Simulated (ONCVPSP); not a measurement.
Reading a pseudo-wave (radium)

Columns: radius, all-electron u(r) and pseudo u(r) of the 6s shell (level -37.93 eV) of radium in the configuration [Xe] 4f14 5d10 6s2 6p6 7s1.5; LDA (Perdew-Wang 92), scalar-relativistic, ONCV scheme, ONCVPSP 4.0.1.

```tsv
r (bohr)	all-electron	pseudo
0.160	-0.0864	0.1020
0.320	0.2598	0.2078
0.480	-0.3528	0.3192
0.640	-0.4846	0.4345
0.800	-0.1564	0.5486
0.960	0.2792	0.6535
1.120	0.6273	0.7401
1.280	0.8372	0.8001
1.440	0.9242	0.8284
1.600	0.9227	0.8235
1.760	0.8659	0.7884
1.920	0.7794	0.7289
2.080	0.6812	0.6532
2.240	0.5825	0.5695
2.400	0.4899	0.4851
2.560	0.4068	0.4055
2.720	0.3343	0.3342
2.880	0.2725	0.2725
3.040	0.2207	0.2207
3.200	0.1777	0.1777
3.360	0.1425	0.1425
3.520	0.1138	0.1138
3.680	0.0905	0.0905
3.840	0.0719	0.0719
4.000	0.0569	0.0569
4.160	0.0450	0.0450
```

(1) How many radial nodes do the two functions have?

(2) At about which radius was the pseudo-wave matched?

(3) Is the pseudo-wave norm-conserving?

## Answers

(1) The all-electron 6s function has n − l − 1 = 5 (the table is too coarse to show those close to the nucleus); the pseudo-wave has 0, since the states of the same l below it are removed with the core.

(2) 2.95 bohr. The columns agree to 0.0005 from 2.72 bohr on; several derivatives are matched, so the curves merge somewhat inside the radius.

(3) Yes: the ONCV scheme keeps the norm inside the radius equal to the all-electron one, which fixes the energy derivative of the logarithmic derivative at the level.

Run time: the ONCVPSP run behind this took 5.5 s on one thread (processor not recorded).
